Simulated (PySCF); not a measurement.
**Two-dimensional NMR puzzle**

Compound of formula C5H11NSi2. Correlations simulated from computed shifts and the bond graph:

HSQC (one-bond C–H):
| δH | δC |
| --- | --- |
| 6.62 | 130.0 |
| 6.47 | 125.0 |
| 6.38 | 119.1 |
| 2.06 | 9.5 |

COSY cross peaks (H two or three bonds apart, from the bond graph; peaks can be absent where the dihedral angle is near 90°):
| δH | δH |
| --- | --- |
| 6.62 | 6.38 |
| 3.94 | 2.06 |

HMBC (two and three bonds, from the bond graph):
| δH | δC |
| --- | --- |
| 6.62 | 130.2, 125.0, 119.1 |
| 6.47 | 130.2, 130.0, 119.1, 9.5 |
| 6.38 | 130.2, 130.0, 125.0, 9.5 |
| 4.96 | 130.0, 125.0 |
| 3.94 | 130.2, 9.5 |
| 2.06 | 130.2, 125.0, 119.1 |

Carbons without hydrogens: δ 130.2.

- σ from GIAO-PBE0/pcSseg-1
- geometry from PBE0-D3(BJ)/def2-SVP
- code: PySCF 2.14
- non-relativistic Hamiltonian, one conformer, equivalent nuclei averaged, gas phase

δ = σ(ref) − σ, references computed at the same level: $^{1}$H and $^{13}$C vs TMS.

Exchangeable hydrogens are left out of these lists.

**Question.** Assemble the structure.

**Answer.** SMILES [SiH3]Cc1ccn([SiH3])c1.

Structure with atom numbers: `[SiH3:1][CH2:2][c:3]1[cH:4][cH:5][n:6]([SiH3:7])[cH:8]1`; H(Xn) means a hydrogen on atom n.

- δC 130.2 is C3, a substituted aromatic carbon.
- δC 130.0 is C5, an aromatic CH next to a ring nitrogen (δH 6.62).
- δC 125.0 is C8, an aromatic CH next to a ring nitrogen (δH 6.47).
- δC 119.1 is C4, an aromatic CH (δH 6.38).
- δC 9.5 is C2, an sp3 CH2 bonded to Si, on an aromatic ring (δH 2.06).
- HMBC from δH 6.62 reaches the proton-free carbon C3.
- HMBC from δH 6.47 reaches the proton-free carbon C3.
- HMBC from δH 6.38 reaches the proton-free carbon C3.
- HMBC from δH 3.94 reaches the proton-free carbon C3.
- COSY links 6.62–6.38, 3.94–2.06.

The shifts were computed for this structure.

Shifts are as computed. Against solution values, carbons near 30 ppm lie about +2 ppm off and those near 130 ppm about +5 ppm. Of 1211 compounds with measured shifts, 218 miss one by over three times the rms of a fit or turn the order of signals round; such compounds aren't used in these exercises.

Timing: the PBE0/pcSseg-1 NMR shielding run behind this (19 atoms in its input) took 73 s (wall time) on one thread of Arm Neoverse N1, with a peak memory of 0.88 GiB. The host was shared with other jobs, which can slow a run.
